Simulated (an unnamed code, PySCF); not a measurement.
C$_{2}$H$_{7}$BFNSe, singlet, geometry from GFN2-xTB. Base run: CASSCF(4,5)/STO-3G (PySCF).

The PySCF input:
```python
from pyscf import gto, scf, mcscf
import numpy

mol = gto.M(
    atom='''
B     0.339026   -0.399279   -0.256867
F     1.175557   -0.868094   -1.186572
N    -0.045397   -1.241479    0.776411
C    -0.935124   -0.927922    1.871284
C     0.444217   -2.606733    0.857338
H    -1.796756   -1.601448    1.859823
H    -0.413842   -1.048277    2.825200
H    -1.292800    0.097505    1.796078
H     0.988933   -2.752694    1.793717
H    -0.395132   -3.306326    0.827535
H     1.108754   -2.813834    0.024054
Se   -0.181148    1.454953   -0.574206
H    -1.052045    1.664183    0.553473
''',
    basis='sto-3g',
    charge=0,
    spin=0,
    verbose=4,
)

mf = scf.RHF(mol)
mf.kernel()
mc = mcscf.CASSCF(mf, 5, 4)
mc.fix_spin_(ss=0.0)
mc.kernel()
occ = numpy.linalg.eigvalsh(mc.fcisolver.make_rdm1(mc.ci, mc.ncas, mc.nelecas))[::-1]
ss = mc.fcisolver.spin_square(mc.ci, mc.ncas, mc.nelecas)[0]
print('natural occupations', occ.round(4), ' <S^2>', round(ss, 4))
```

Programs used: unnamed code, PySCF; a row that names a program was run with it.

Variants of this job, named by their change:

| change | ΔE vs base (mEh) | natural occupations | <S^2> of the state |
|---|---|---|---|
| base | 0.000 | 1.98 1.98 0.02 0.02 0.00 | 0.00 |
| state_average = 2 states | 7.356 | - | - |
| code = unnamed; correction = SC-NEVPT2, all electrons | -213.1 | - | - |
| start = MP2 natural orbitals | -9.532 | 1.98 1.98 0.02 0.02 0.00 | 0.00 |
| active space = 8 electrons, 8 orbitals | -39.676 | 1.98 1.98 1.97 1.97 0.03 0.03 0.02 0.01 | 0.00 |
| fix_spin_ = off | 0.000 | 1.98 1.98 0.02 0.02 0.00 | 0.00 |
| active space = 4 electrons, 6 orbitals | -0.753 | 1.98 1.98 0.02 0.02 0.00 0.00 | 0.00 |
| active space = 6 electrons, 5 orbitals | -3.338 | 1.99 1.99 1.98 0.02 0.02 | 0.00 |
| orbitals = fixed (CASCI); correction = SC-NEVPT2 | -211.5 | 2.00 1.99 0.01 0.00 0.00 | 0.00 |
| solver = newton | 0.000 | 1.98 1.98 0.02 0.02 0.00 | 0.00 |
| active space = 2 electrons, 2 orbitals | 11.671 | 1.99 0.01 | 0.00 |

Active orbitals are taken around the Fermi level unless the row says otherwise; CASSCF can end in different local minima, and two programs can end on different orbitals. State-averaged rows give the lowest state.
